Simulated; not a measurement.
A set of 12 reactions (substitution), with CCSD(T)/CBS values in kJ/mol:

```csv
reaction,ΔE
`NC(S)C=O` + `N[SiH3]` → `NC(S)N[SiH3]` + `C=O`,40.6
`BOC(=N)Cl` + CH₃OH → `COC(=N)Cl` + `BO`,-38.1
`BBC=C` + `[OH][Ti]([Cl])([Cl])[Cl]` → `C=C[O][Ti]([Cl])([Cl])[Cl]` + `BB`,64.5
`CCCCCC(C)C` + H₂S → `CC(C)CS` + `CCCC`,7.0
`OC=S` + CH₃SH → `CSC=S` + H₂O,-32.7
`CC(C)(O)F` + `OCS` → `CSCO` + `CC(O)F`,10.9
`C[Si](O)(F)F` + `[CH3][GeH]([OH])[SeH]` → `C[O][GeH]([CH3])[SeH]` + `O[SiH](F)F`,114.5
`N[CH2][ZnH]` + HCl → `Cl[CH2][ZnH]` + NH₃,-35.2
`C[SiH2]O[SiH3]` + `c1cc[nH]c1` → `Cn1cccc1` + `[SiH3]O[SiH3]`,67.9
`CO[Si](O)(O)O` + `C[NH][AlH][F]` → `C[N](C)[AlH][F]` + `O[Si](O)(O)O`,-37.4
`CC(O)C(N)=S` + CH₃NH₂ → `CNC(N)=S` + `CCO`,-9.9
`CC1=CC1` + H₂S → `SC1=CC1` + CH₄,1.4
```

Calculated with an electronic-structure code (gas phase, PBE0-D4/def2-TZVP geometries, no zero-point term in ΔE). CCSD(T)/CBS is the MP2 limit (def2-TZVPP, def2-QZVPP) plus CCSD(T) − MP2 in def2-TZVPP, frozen cores. This one scheme is used for every species. DFT in def2-TZVPP. B3LYP here is the variant with VWN-RPA as its local correlation; programs differ in this. For Ge, Se, Ti outer-core shells are correlated without core-valence functions, which leaves a few kJ/mol of doubt a bond. Scalar relativity is left out up to krypton. Each species was taken in one conformer, which may not be the lowest.

Q: Give the mean, mean absolute and largest difference (level minus CCSD(T)/CBS, kJ/mol) for: PBE-D4, r2SCAN-D4, PBE0-D4, B3LYP-D4, ωB97X-V, B2PLYP, PBE0, B3LYP, HF/def2-TZVPP, MP2/def2-TZVPP, CCSD(T)/def2-TZVPP, HF/def2-QZVPP, MP2/def2-QZVPP, HF/CBS(def2). (An estimate is asked.)

A: the program gave:
| level | mean | mean absolute | largest |
| --- | --- | --- | --- |
| PBE-D4 | -3.8 | 4.8 | -10.2 |
| r2SCAN-D4 | -2.0 | 4.7 | -10.1 |
| PBE0-D4 | -1.6 | 3.6 | -11.1 |
| B3LYP-D4 | -3.0 | 5.3 | -10.2 |
| ωB97X-V | 0.3 | 3.9 | 17.1 |
| B2PLYP | -1.8 | 4.3 | 9.1 |
| PBE0 | -1.0 | 4.8 | -13.7 |
| B3LYP | -1.8 | 6.0 | 14.6 |
| HF/def2-TZVPP | 1.4 | 8.8 | 29.3 |
| MP2/def2-TZVPP | -1.6 | 2.2 | -4.9 |
| CCSD(T)/def2-TZVPP | 0.3 | 2.6 | 7.5 |
| HF/def2-QZVPP | 1.5 | 8.9 | 29.0 |
| MP2/def2-QZVPP | -1.8 | 2.3 | -7.1 |
| HF/CBS(def2) | 1.5 | 9.0 | 29.0 |

The largest T1 diagnostic in the set is 0.024, for `[OH][Ti]([Cl])([Cl])[Cl]` (customary mark 0.02).

CCSD(T)/CBS is a level of theory with its own doubt, and the functionals carry their triple-zeta basis error, so these figures describe this set and don't rank the functionals.

Wall times of runs on species here (2 to 26 atoms): PBE-D4/def2-TZVPP single point (47 runs), 0.2 to 24 s each on 2 to 6 threads, plus one NVIDIA H100 GPU for 5 of the runs; r2SCAN-D4/def2-TZVPP single point (47 runs), 0.45 to 19 s each on 2 to 6 threads, plus one NVIDIA H100 GPU for 5 of the runs; MP2/def2-QZVPP single point (32 runs), 3.2 to 53 s each on 2 to 6 threads, plus one NVIDIA H100 GPU for 6 of the runs; PBE0-D4/def2-TZVP vibrational analysis (39 runs), 0.8 s to 6.1 min each on 2 to 4 threads. They ran on various AMD EPYC, Arm Neoverse and Intel Xeon processors (where recorded). Some hosts and some GPUs were shared, and the program was a development build.
